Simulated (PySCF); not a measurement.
C₂H₃O₂, SMILES [O-]C(=O)C, charge -1.

Geometry: PBE0-D3(BJ)/def2-SVPD.

Method: PBE0-D3(BJ)/def2-SVPD (PySCF 2.14.0).

Harmonic, unscaled wavenumbers; measured fundamentals usually lie a few per cent lower.

A small imaginary wavenumber (i) marks a very flat motion, where grid noise or a shallow saddle decides the sign.

```
mode  ν (cm⁻¹)  IR (km/mol)  moving atoms (share of kinetic energy)
----  --------  -----------  --------------------------------------
1          22i          0.0                                  H 92 %
2          437          1.7                  O 48 %, H 30 %, C 22 %
3          616          5.4                  C 44 %, H 41 %, O 15 %
4          637         10.2                  O 49 %, C 39 %, H 12 %
5          900         42.8                   O 47 %, C 43 %, H 9 %
6          986          6.9                   H 65 %, C 26 %, O 9 %
7         1029          3.9                          C 52 %, H 44 %
8         1295          3.2                          H 75 %, C 22 %
9         1408        251.7                  C 44 %, O 39 %, H 18 %
10        1433         54.6                          H 79 %, C 13 %
11        1445          4.1                                  H 95 %
12        1719        715.9                          C 70 %, O 28 %
13        3027         44.2                                  H 97 %
14        3117         41.3                           H 91 %, C 9 %
15        3133         50.5                          H 90 %, C 10 %
```
